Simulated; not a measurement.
Basis-set series for `C=[CH][AlH][Cl]`. Total charge 0; spin multiplicity 1. All single points use the PBE0-D4/def2-TZVP geometry. It is one conformer, not always the lowest.

Z-matrix (Å, degrees):
```
C
C 1 1.335
H 1 1.087 2 121.8
H 1 1.088 2 122.6 3 180.0
Al 2 1.929 1 121.5 3 0.1
H 2 1.090 1 117.1 3 -180.0
Cl 5 2.104 2 116.6 1 -0.2
H 5 1.576 2 125.7 1 179.8
```

```
functional       basis  functions  energy (Eh)  HOMO (eV)  LUMO (eV)
   PBE0-D4    def2-SVP         84   -780.64858      -8.22      -1.58
   PBE0-D4  def2-QZVPP        374   -781.00366      -8.30      -1.72
   ωB97M-V    def2-SVP         84   -780.92860     -10.39       0.27
   ωB97M-V  def2-QZVPP        374   -781.28554     -10.51      -0.02
```

Question: Give the rows for def2-TZVPP. (Estimate.)

Answer: Computed: 
```
functional       basis  functions  energy (Eh)  HOMO (eV)  LUMO (eV)
   PBE0-D4  def2-TZVPP        202   -780.97822      -8.29      -1.69
   ωB97M-V  def2-TZVPP        202   -781.26121     -10.49       0.10
```

Positive LUMOs are unbound and depend on the basis.

Wall-clock times of runs on this molecule (8 atoms): PBE0-D4/def2-SVP single point, 1.5 s; B97M-V/def2-TZVPP single point, 9.5 s; wB97M-V/def2-TZVPP single point, 12 s; PBE0-D4/def2-TZVP vibrational analysis, 2.1 min. They ran on 2 threads (processor not recorded). The program was a development build.
